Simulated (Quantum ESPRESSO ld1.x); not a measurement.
Charge is removed step by step from the 1s1/2 level of U41+, starting from [Kr] 4d10 4f5. Calculated with ld1.x of Quantum ESPRESSO 7.5: Dirac Kohn-Sham, PBEsol, spin-unpolarised, spherical densities, point nucleus; open shells fill j = l - 1/2 first.

| removed (e) | E - E(0) (eV) | eigenvalue (eV) | E minus straight line (eV) |
|---|---|---|---|
| 0 | 0.000 | -117472 | 0.000 |
| 0.25 | 29418 | -117873 | -149.662 |
| 0.5 | 58937 | -118273 | -199.179 |
| 0.75 | 88555 | -118670 | -149.067 |
| 1 | 118272 | -119065 | 0.000 |

Removing the whole electron costs 118272 eV by Delta-SCF, against 117472 eV from minus the eigenvalue at the starting occupation. Slater's transition state (half an electron removed) gives 118273 eV. Integrating minus the eigenvalue over the occupation (Janak's theorem) gives 118272 eV. The mean slope of the eigenvalue, de/dn, is 1590 eV per electron.

Cost: 5 timed runs behind this needed 0.79 to 0.84 s of wall time each (median 0.81 s), on one thread (processor not recorded).
